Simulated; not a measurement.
Relaxation path of [Hf(OH)4]+ (multiplicity 4). Level of theory: PBE0/def2-TZVP with def2 ECPs, unrestricted.

```xyz
9

Hf    -0.0057    -0.2125    -0.0323
O      1.5500    -0.4306    -1.1118
H      2.1494     0.3109    -1.1018
O      0.4505    -0.0053     1.7614
H      0.3688     0.9200     2.0136
O     -0.5903     1.4595    -0.5964
H     -1.1193     1.3831    -1.4563
O     -1.3102    -1.5068    -0.1556
H     -1.4931    -1.9182     0.6791
```
Charge +1, spin multiplicity 4.

Energy above the end point at the optimiser's evaluations (trial steps that it rejected included):

| evaluation | kcal/mol |
|---|---|
| 1 | 108.18 |
| 4 | 29.56 |
| 7 | 15.53 |
| 10 | 6.12 |
| 13 | 2.78 |
| 16 | 1.59 |
| 20 | 1.15 |
| 23 | 0.54 |
| 26 | 0.60 |
| 29 | 0.07 |
| 32 | 0.00 |
| 35 | 0.00 |

Distances along the way (Å):

```
evaluation  Hf1–H3  Hf1–H5  Hf1–H7  Hf1–H9
----------  ------  ------  ------  ------
1             2.46    2.37    2.41    2.37
7             3.04    2.79    3.00    2.77
14            2.97    2.93    2.83    2.84
21            2.88    3.00    2.85    2.83
28            2.87    2.85    2.86    2.83
35            2.87    2.85    2.85    2.83
```

Outcome: all four Hf–O and O–H bonds are kept (the Hf···H distances above are non-bonded, and grow as the rough starting geometry relaxes), and the centre is four-coordinate with largest angles of 162° and 121°; minimum (Cs). Spin–orbit coupling is left out, which matters for heavy atoms. At this level the state lies 107.1 kcal/mol above the end found at multiplicity 2. <S²> = 3.77.
